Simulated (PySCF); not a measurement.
## Exercise with solution: dipole moment from atomic charges

B(Cl)3(OH2) (BCl₃H₂O), SMILES ClB(Cl)Cl.O (of its parts, which are bonded in the computed structure), neutral, multiplicity 1. Atoms are numbered in the order given.

```xyz
7

B     -0.0607    -0.0364     0.0000
Cl     0.4163     0.8293     1.5293
Cl     0.2243    -1.8040     0.0000
Cl     0.4163     0.8293    -1.5293
O     -1.7235     0.1592     0.0000
H     -1.9372     0.6905    -0.7875
H     -1.9372     0.6905     0.7875
```
Charge 0, spin multiplicity 1.

Geometry optimised at ωB97X-D3(BJ)/def2-SVP. The structure was generated by enumeration; whether it is a known compound was not checked.

Charges (e) from PBE/def2-TZVP in PySCF:

```
atom  Mulliken     IAO
----  --------  ------
B1       0.104   0.086
Cl2     -0.179  -0.156
Cl3     -0.148  -0.118
Cl4     -0.179  -0.156
O5      -0.302  -0.455
H6       0.352   0.400
H7       0.352   0.400
```

The dipole moment of the full density is 4.55 D.

### Question
What dipole moment does each set of point charges give, and which comes closer to that of the density?

### Answer

μ = Σ q r, and 1 e Å = 4.8032 D.
Mulliken: Σ q r = (-1.032, 0.404, 0.000) e Å, |μ| = 5.32 D.
IAO: Σ q r = (-0.927, 0.431, 0.000) e Å, |μ| = 4.91 D.
IAO comes closer in size. Point charges leave out the atoms' own dipoles (lone pairs, polarised bonds); fits to the potential absorb them, partitions of the density don't.
